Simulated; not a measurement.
A set of 12 reactions (ligand exchange), with CCSD(T)/CBS values in kJ/mol:

| reaction | ΔE |
| --- | --- |
| `Cl[SiH2][SnH3]` + `[NH2][GeH3]` → `Cl[SiH2][NH][GeH3]` + `[SnH4]` | -51.7 |
| `[SiH3][O][Cd][O][SiH3]` + `N=[C]1[CH2][GeH2]1` → `[SiH3]/N=[C]1/[CH2][GeH2]1` + `[OH][Cd][O][SiH3]` | 52.6 |
| `B[Si](C)(F)Cl` + `CBS` → `BSBC` + `C[SiH](F)Cl` | -98.3 |
| `N[SiH](N)[GeH3]` + `O[SiH](O)F` → `O[SiH](F)[O][GeH3]` + `N[SiH2]N` | -28.2 |
| `CO[SiH2][SiH2]Cl` + `O[SiH](O)F` → `CO[SiH2]O[SiH](O)F` + `[SiH3]Cl` | -140.7 |
| `CO[SiH](C)N` + H–F → `CO[SiH](C)F` + NH₃ | -95.3 |
| `BS[SiH3]` + `C[AsH][SiH3]` → `B[As](C)[SiH3]` + `[SiH3]S` | 49.2 |
| `[NH2][Mo](=[O])([F])=[S]` + HCl → `[O]=[Mo]([F])(=[S])[Cl]` + NH₃ | -47.1 |
| `[SiH3][O][Mg][SH]` + `CB(O)F` → `CB(F)O[SiH3]` + `[OH][Mg][SH]` | 38.1 |
| `B[SiH]1BS1` + `C[SiH2]O` → `BO[SiH2]C` + `B1[SiH2]S1` | -144.3 |
| `B[Si](C)(F)Cl` + H₂Se → `C[Si](F)(Cl)[SeH]` + BH₃ | -85.7 |
| `[SiH3][GeH2][Cl]` + `[SiH3]S[SiH2]S` → `[SiH3]S[SiH2]S[SiH3]` + `[Cl][GeH3]` | -51.6 |

Gas-phase electronic energies from the program, PBE0-D4/def2-TZVP geometries. CCSD(T)/CBS adds triple-zeta CCSD(T) − MP2 to the extrapolated MP2 energy (def2 sets, frozen cores). This one scheme is used for every species. Functionals use def2-TZVPP. B3LYP here is the variant with VWN-RPA as its local correlation; programs differ in this. def2 core potentials past Kr. For As, Cd, Ge, Mg, Mo, Se, Sn outer-core shells are correlated without core-valence functions, which leaves a few kJ/mol of doubt a bond. Scalar relativity is left out up to krypton. One conformer a species, not always the lowest. Close contacts that the SMILES don't draw, and that count in the energies: H···B 1.36 Å in `B[As](C)[SiH3]`.

Task: Give the mean, mean absolute and largest difference (level minus CCSD(T)/CBS, kJ/mol) for: PBE-D4, r2SCAN-D4, PBE0-D4, ωB97X-V, ωB97M-V, B2PLYP, PBE, r2SCAN, PBE0, B3LYP, HF/def2-TZVPP, MP2/def2-TZVPP, HF/def2-QZVPP, HF/CBS(def2). (Best estimate.)

Result: The calculation gave: 
```csv
level,mean,mean absolute,largest
PBE-D4,5.7,11.6,27.1
r2SCAN-D4,0.3,4.1,-9.5
PBE0-D4,4.0,6.9,17.9
ωB97X-V,1.1,4.3,6.9
ωB97M-V,-1.0,2.9,-6.1
B2PLYP,-0.9,4.3,11.5
PBE,6.8,12.2,29.3
r2SCAN,0.6,4.4,-9.0
PBE0,4.9,7.4,19.8
B3LYP,2.9,6.0,17.0
HF/def2-TZVPP,-0.2,17.1,66.6
MP2/def2-TZVPP,-5.9,6.2,-14.8
HF/def2-QZVPP,-1.1,17.7,66.9
HF/CBS(def2),-1.2,17.8,67.0
```

The largest T1 diagnostic in the set is 0.025, for `[NH2][Mo](=[O])([F])=[S]` (customary mark 0.02).

CCSD(T)/CBS is a level of theory with its own doubt, and the functionals carry their triple-zeta basis error, so these figures describe this set and don't rank the functionals.

Wall-clock times of runs on species here (2 to 14 atoms): PBE-D4/def2-TZVPP single point (45 runs), 0.2 to 5.5 s each on 2 to 4 threads, plus one NVIDIA H100 GPU for 4 of the runs; wB97X-V/def2-TZVPP single point (45 runs), 0.4 to 19 s each on 2 to 4 threads, plus one NVIDIA H100 GPU for 4 of the runs; MP2/def2-QZVPP single point (35 runs), 3.2 to 46 s each on 2 to 4 threads, plus one NVIDIA H100 GPU for 4 of the runs; PBE0-D4/def2-TZVP vibrational analysis (37 runs), 1.2 s to 5.4 min each on 2 to 4 threads, plus one NVIDIA H100 GPU for one of the runs. They ran on various AMD EPYC, Arm Neoverse and Intel Xeon processors (where recorded). Some hosts and some GPUs were shared, so the times are rough. The program was a development build.
